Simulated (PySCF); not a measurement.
Isomers of C6H14P2S, mass 180.029 u with the commonest isotopes. Theory: PBE0/pcSseg-1 in PySCF (dipole) on a GFN2-xTB geometry, gas phase. One conformer each, none proved a minimum here; rigid rotors.

Problem. Order these by out-of-plane moment Σ m c² = (Ia + Ib − Ic)/2, largest first.
A. `[CH2:1]=[CH:2][CH2:3][P@@:4]([PH2:5])(=[S:6])[CH:7]([CH3:8])[CH3:9]` with C1–C2–C3–P4 -122°, C2–C3–P4–P5 166°, C3–P4–P5–H 157° and 65°, C3–P4–C7–C8 174°
B. `[CH3:1][CH:2]([CH3:3])[P@@:4]([PH2:5])(=[S:6])[CH:7]1[CH2:8][CH2:9]1` with C1–C2–P4–P5 61°, C2–P4–P5–H 97° and -171°, C2–P4–C7–C8 -144°
C. `[PH2:1][CH2:2][CH2:3][P:4]1[CH2:5][CH2:6][S:7][CH2:8][CH2:9]1` with H–P1–C2–C3 76° and 168°, P1–C2–C3–P4 178°, C2–C3–P4–C5 176°, C3–P4–C5–C6 -164°, P4–C5–C6–S7 72°, C5–C6–S7–C8 -62°, C6–S7–C8–C9 63°
D. `[CH3:1][P:2]([CH3:3])[P:4]1[CH2:5][CH2:6][S:7][CH2:8][CH2:9]1` with C1–P2–P4–C5 -82°, P2–P4–C5–C6 -161°, P4–C5–C6–S7 72°, C5–C6–S7–C8 -63°, C6–S7–C8–C9 63°

Solution. B (206.70 u·Å²), A (195.28 u·Å²), C (58.63 u·Å²), D (48.44 u·Å²).

Problem. Order these by dipole moment, largest first.
A. `[PH2:1][CH2:2][CH2:3][P:4]1[CH2:5][CH2:6][S:7][CH2:8][CH2:9]1` with H–P1–C2–C3 76° and 168°, P1–C2–C3–P4 178°, C2–C3–P4–C5 176°, C3–P4–C5–C6 -164°, P4–C5–C6–S7 72°, C5–C6–S7–C8 -62°, C6–S7–C8–C9 63°
B. `[CH2:1]=[CH:2][CH2:3][P@@:4]([PH2:5])(=[S:6])[CH:7]([CH3:8])[CH3:9]` with C1–C2–C3–P4 -122°, C2–C3–P4–P5 166°, C3–P4–P5–H 157° and 65°, C3–P4–C7–C8 174°
C. `[CH3:1][P:2]([CH3:3])[P:4]1[CH2:5][CH2:6][S:7][CH2:8][CH2:9]1` with C1–P2–P4–C5 -82°, P2–P4–C5–C6 -161°, P4–C5–C6–S7 72°, C5–C6–S7–C8 -63°, C6–S7–C8–C9 63°

Solution. B (3.64 D), C (1.82 D), A (0.78 D).

Problem. Order these by radius of gyration √(Σ m r²/M), largest first.
A. `[PH2:1][CH2:2][CH2:3][P:4]1[CH2:5][CH2:6][S:7][CH2:8][CH2:9]1` with H–P1–C2–C3 76° and 168°, P1–C2–C3–P4 178°, C2–C3–P4–C5 176°, C3–P4–C5–C6 -164°, P4–C5–C6–S7 72°, C5–C6–S7–C8 -62°, C6–S7–C8–C9 63°
B. `[CH2:1]=[CH:2][CH2:3][P@@:4]([PH2:5])(=[S:6])[CH:7]([CH3:8])[CH3:9]` with C1–C2–C3–P4 -122°, C2–C3–P4–P5 166°, C3–P4–P5–H 157° and 65°, C3–P4–C7–C8 174°
C. `[CH3:1][CH:2]([CH3:3])[P@@:4]([PH2:5])(=[S:6])[CH:7]1[CH2:8][CH2:9]1` with C1–C2–P4–P5 61°, C2–P4–P5–H 97° and -171°, C2–P4–C7–C8 -144°
D. `[CH3:1][P:2]([CH3:3])[P:4]1[CH2:5][CH2:6][S:7][CH2:8][CH2:9]1` with C1–P2–P4–C5 -82°, P2–P4–C5–C6 -161°, P4–C5–C6–S7 72°, C5–C6–S7–C8 -63°, C6–S7–C8–C9 63°

Solution. A (2.812 Å), D (2.430 Å), B (2.252 Å), C (2.186 Å).

```tsv
SMILES	point group	Ia (u·Å²)	Ib (u·Å²)	Ic (u·Å²)	κ	μa (D)	μb (D)	μc (D)
PCCP1CCSCC1	C1	195.05	1287.48	1365.27	-0.98	0.43	0.62	0.21
C=CC[P@@](P)(=S)C(C)C	C1	478.94	629.24	717.62	-0.44	1.16	3.19	1.32
CC(C)[P@@](P)(=S)C1CC1	C1	454.21	613.06	653.87	-0.70	0.69	3.19	1.51
CP(C)P1CCSCC1	Cs	234.75	876.50	1014.37	-0.91	1.58	0.00	0.91
```

Time and hardware: 4 timed runs behind this (PBE0/pcSseg-1 NMR shielding; inputs of 23 atoms) took 51 s to 2.5 min of wall time each, on one thread of Arm Neoverse V2 (where recorded). Some hosts were shared with other jobs, which can slow a run.
